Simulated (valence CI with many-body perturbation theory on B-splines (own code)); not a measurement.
Results of a calculation; reference values are marked as such.
## Sensitivity of CI+MBPT for Ag XLIII

Level of theory: valence CI with perturbative core correlation (CI+MBPT): three valence electrons over a frozen Dirac-Fock core [He], a basis of 6 s, 6 p, 5 d, 3 f, 1 g functions for each j, with the one-electron correlation potential Σ1 (screened to all orders), the two-electron term Σ2, the three-electron term Σ3, Breit, model QED; selected single and double excitations, second order for the rest, scaled by the run's own slope (own B-spline code, finite nucleus).

The last digits are not significant, and no measured levels were compared; by estimate large intervals hold to a few tenths of a per cent, small ones and those within an open d or f shell to about a per cent.

The reference run has the lowest level (2s^2 2p1/2) J=1/2 and an ionisation energy of 6787.03 eV. Its largest variational space holds 3946 state functions.

Levels are named by their leading jj configuration (3d3/2^4 stands for four electrons in 3d with j = 3/2), which in mixed levels can hold well under half, so a name can repeat and another be missing. Letters in brackets count levels of one name in rising energy.

Changed runs:
A. scale of Σ1 1 → 0; selection threshold (hartree) 2e-08 → 1e-05
B. QED terms on → off; highest l with Σ1, explicit Σ2 and valence Breit (higher l get mean screening factors) 3 → 1
C. size limit of the variational space 10000 → 1500; second order for the rest on → off
D. logarithmic knot step 0.27 → 0.8 (bad on purpose)

Excitation energies of the reference run in cm⁻¹, and shifts in cm⁻¹:

```
                     Level  Reference      A       B       C        D
        (2s 2p1/2^2) J=1/2    1066120  +1815  +29976    +0.2      +66
        (2s^2 2p3/2) J=3/2    1573950   -528   -2537     +70     -0.7
(2s 2p1/2 2p3/2) J=3/2 [a]    2324720  +1278  +26705     +52      +61
    (2s 2p1/2 2p3/2) J=5/2    2543420  +1267  +26789     +52      +64
(2s 2p1/2 2p3/2) J=3/2 [b]    2890960  +1270  +27227     +69      +68
    (2s 2p1/2 2p3/2) J=1/2    2913290  +1301  +27439    +1.9      +68
        (2s 2p3/2^2) J=5/2    4048040   +727  +23874     +40      +62
     (2p1/2^2 2p3/2) J=3/2    4061080  +3072  +56836     +93     +120
        (2s 2p3/2^2) J=1/2    4551870   +714  +24420    +1.2      +68
        (2s 2p3/2^2) J=3/2    4561080   +728  +24324    +124      +67
     (2p1/2 2p3/2^2) J=3/2    5427190  +2574  +54383    +108     +116
     (2p1/2 2p3/2^2) J=5/2    5568090  +2562  +54392    +116     +119
    Ionisation energy (eV)    6787.03  -0.39   -0.13  -3e-05  -0.0046
```

Run times: 5 timed runs behind this took 4.7 to 11 s of wall time each (median 7.5 s), on one thread of Intel Xeon Platinum 8259CL (Skylake/Cascade Lake). The hosts were shared with other jobs, which can slow a run.
